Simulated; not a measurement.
Problem. Cm2+, configuration [Rn] 5f(up 5, down 3) (spins set by hand, not the high-spin state). Calculated with a radial shooting solver on a logarithmic mesh with Libxc functionals: non-relativistic Kohn-Sham, r2SCAN, spin-polarised, spherical densities, point nucleus; meta-GGA in the generalised Kohn-Sham scheme; relativity is left out, which matters for an element this heavy. Some entries of the table are withheld. Estimate them.

orbital,occ.,eigenvalue (hartree),<r> (bohr)
1s up,1,-4037.270,0.01575
1s down,1,-4037.270,0.01575
2s up,1,-707.8084,0.06580
2s down,1,-707.8081,0.06580
2p up,3,-685.5690,0.05547
2p down,3,-685.5688,0.05547
3s up,1,-181.5146,0.1632
3s down,1,-181.4963,0.1632
3p up,3,-170.5618,0.1546
3p down,3,-170.5454,0.1546
3d up,5,-150.1244,0.1338
3d down,5,-150.1131,0.1338
4s up,1,-47.29882,0.3451
4s down,1,-47.29647,0.3451
4p up,3,-42.13674,0.3439
4p down,3,-42.13350,0.3439
4d up,5,-32.51058,0.3388
4d down,5,-32.50489,0.3388
4f up,7,-19.16107,0.3226
4f down,7,-19.14897,0.3226
5s up,1,-10.69576,0.7071
5s down,1,-10.64099,0.7062
5p up,3,-8.63750,0.7345
5p down,3,-8.57955,0.7336
5d up,5,-5.01317,0.8089
5d down,5,-4.94975,0.8080
6s up,1,(1),1.602
6s down,1,(2),1.617
6p up,3,(3),1.795
6p down,3,(4),1.813
5f up,5,-0.85758,1.145
5f down,3,-0.79713,1.159

Solution. 
(1) 6s up eigenvalue (hartree): -1.85458
(2) 6s down eigenvalue (hartree): -1.81984
(3) 6p up eigenvalue (hartree): -1.28816
(4) 6p down eigenvalue (hartree): -1.26260

Time and hardware: the calculation behind this took 0.31 s (wall time) on one thread (processor not recorded).
